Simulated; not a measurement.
cis-Ru(CN)2(CO)4 (RuC6N2O4). Total charge 0; singlet. Geometry PBE-D4/def2-SVP.

```xyz
13

Ru   -0.084   -0.032   -0.136
C    -0.295   -0.466    1.862
N    -0.445   -0.732    2.997
C     0.227    0.446   -2.012
O     0.432    0.740   -3.104
C     1.642    0.982    0.335
N     2.632    1.569    0.572
C    -1.742   -1.027   -0.460
O    -2.716   -1.615   -0.623
C    -0.996    1.650    0.302
O    -1.483    2.636    0.619
C     1.063   -1.624   -0.192
O     1.765   -2.528   -0.159
```

In the def2 sets Ru takes a core potential; there is no spin–orbit coupling. Single mean-field runs in def2-TZVP are fitted with def2-universal-jkfit.

Question: Estimate the orbital energies around the gap (eV) with PBE-D4/def2-TZVP, revPBE-D4/def2-TZVP, BLYP-D4/def2-TZVP, r2SCAN-D4/def2-TZVP, PBE0-D4/def2-SVP.

Answer: 
```
orbital  PBE-D4/def2-TZVP  revPBE-D4/def2-TZVP  BLYP-D4/def2-TZVP  r2SCAN-D4/def2-TZVP  PBE0-D4/def2-SVP
 HOMO−9            -11.17               -11.10             -11.02               -11.72            -12.58
 HOMO−8             -9.53                -9.43              -9.35                -9.88            -10.89
 HOMO−7             -9.52                -9.42              -9.35                -9.85            -10.84
 HOMO−6             -9.28                -9.19              -9.12                -9.61            -10.57
 HOMO−5             -8.26                -8.18              -8.13                -8.68             -9.68
 HOMO−4             -8.09                -8.01              -7.98                -8.51             -9.53
 HOMO−3             -7.81                -7.71              -7.64                -8.09             -8.95
 HOMO−2             -7.76                -7.67              -7.60                -8.06             -8.93
 HOMO−1             -7.73                -7.63              -7.56                -8.00             -8.86
   HOMO             -7.51                -7.42              -7.36                -7.78             -8.64
   LUMO             -3.76                -3.64              -3.65                -3.63             -2.63
 LUMO+1             -3.74                -3.63              -3.64                -3.61             -2.62
 LUMO+2             -3.42                -3.30              -3.31                -3.28             -2.31
 LUMO+3             -3.19                -3.08              -3.09                -3.02             -2.01
 LUMO+4             -3.07                -2.96              -2.97                -2.90             -1.92
 LUMO+5             -2.93                -2.82              -2.85                -2.80             -1.85
```

Wall time of the runs with 13 atoms in the input: revPBE-D4/def2-TZVP single point, 2.7 s on one NVIDIA H100 GPU, with 2 threads; BLYP-D4/def2-TZVP single point, 2.8 s on one NVIDIA H100 GPU, with 2 threads; PBE-D4/def2-TZVP single point, 3.4 s on one NVIDIA H100 GPU, with 2 threads; r2SCAN-D4/def2-TZVP single point, 3.6 s on one NVIDIA H100 GPU, with 2 threads; PBE0-D4/def2-SVP single point, 9 s on 2 threads. They ran on 2 threads of AMD EPYC 7R13, plus one NVIDIA H100 GPU for 4 of the runs. Launch command of the longest: `dft run in.yaml --threads 2 --pin off --events-out ev --progress --plain --max-ram 22528MiB --backend cpu`. The times give a sense of scale, and aren't a controlled comparison. The hosts and some GPUs were shared, so the times are rough. The program was a development build.
